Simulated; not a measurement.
Reactions of C₂H₈OSi₂ (`C=CO[SiH2][SiH3]`).

Calculated with an electronic-structure code (gas phase, PBE0-D4/def2-TZVP geometries, no zero-point term in ΔE). CCSD(T)/CBS is the MP2 limit (def2-TZVPP, def2-QZVPP) plus CCSD(T) − MP2 in def2-TZVPP, frozen cores. This one scheme is used for every species, atoms too. Functionals use def2-TZVPP. B3LYP here is the variant with VWN-RPA as its local correlation; programs differ in this. No spin–orbit coupling; open shells (•) take unrestricted orbitals. Spin–orbit coupling would lower the free atoms: a little for C, O, Si. One conformer a species, not always the lowest.

```csv
reaction,B3LYP-D4 (eV),PBE0-D4 (eV),CCSD(T)/CBS(def2) (eV)
`C=CO[SiH2][SiH3]` + H–F → `C=CO[SiH2]F` + SiH₄,-1.65,-1.46,-1.63
`C=CO[SiH2][SiH3]` → `O[Si@H]1C[C@@H]1[SiH3]`,-0.29,-0.51,-0.52
`C=CO[SiH2][SiH3]` → `C=C[SiH2]O[SiH3]`,-1.77,-1.61,-1.89
`C=CO[SiH2][SiH3]` + CH₄ → `C=CO[SiH2]C` + SiH₄,-0.06,-0.01,-0.10
`C=CO[SiH2][SiH3]` → 2 C• + 8 H• + O• + 2 Si•,48.00,47.77,47.99
`C=CO[SiH2][SiH3]` + `C#CCO` → `C#CCOC=C` + `O[SiH2][SiH3]`,-0.12,-0.14,-0.16
`C=CO[SiH2][SiH3]` → `C=C[SiH2][SiH2]O`,-0.55,-0.57,-0.67
`C=CO[SiH2][SiH3]` + `FC(F)(F)S` → `C=CSC(F)(F)F` + `O[SiH2][SiH3]`,-0.22,-0.26,-0.30
`C=CO[SiH2][SiH3]` → `O/C=C/[SiH2][SiH3]`,0.72,0.59,0.70
```

Largest T1 diagnostic: 0.013, for `O/C=C/[SiH2][SiH3]`.

Wall times of runs on species here (2 to 13 atoms): PBE0-D4/def2-TZVPP single point (15 runs), 0.15 to 23 s each on 2 to 4 threads, plus one NVIDIA H100 GPU for one of the runs; PBE0-D4/def2-TZVP vibrational analysis (9 runs), 1.2 s to 3.8 min each on 2 to 4 threads. They ran on various AMD EPYC, Arm Neoverse and Intel Xeon processors (where recorded). Some hosts and some GPUs were shared with other jobs. The program was a development build.
